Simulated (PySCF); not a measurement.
Isomers of CH8Si3. All species are isolated molecules in the gas phase. One relaxed conformer stands for each flexible species; it need not be the lowest. Strings in code marks are SMILES.

These are PBE-D3(BJ)/def2-TZVP // PBE0-D3(BJ)/def2-TZVP run with PySCF values and carry that method's errors. All candidates: neutral, multiplicity 1. 

The LUMO is -2.75 eV and the HOMO–LUMO gap comes out as 3.40 eV. The HOMO is -6.15 eV.

Question: Identify which member has these values.
(A) `C/[SiH]=[SiH]/[SiH3]`
(B) `C[SiH2][SiH]=[SiH2]` (C–Si–Si–Si torsion 2°)
(C) `[SiH2]=C([SiH3])[SiH3]`
(D) `C1[SiH2][SiH2][SiH2]1`

Answer: C, `[SiH2]=C([SiH3])[SiH3]`. The others give `C[SiH2][SiH]=[SiH2]` (C–Si–Si–Si torsion 2°): -2.50 eV, 2.60 eV, -5.10 eV; `C/[SiH]=[SiH]/[SiH3]`: -2.36 eV, 2.60 eV, -4.95 eV; `C1[SiH2][SiH2][SiH2]1`: -1.66 eV, 4.50 eV, -6.15 eV
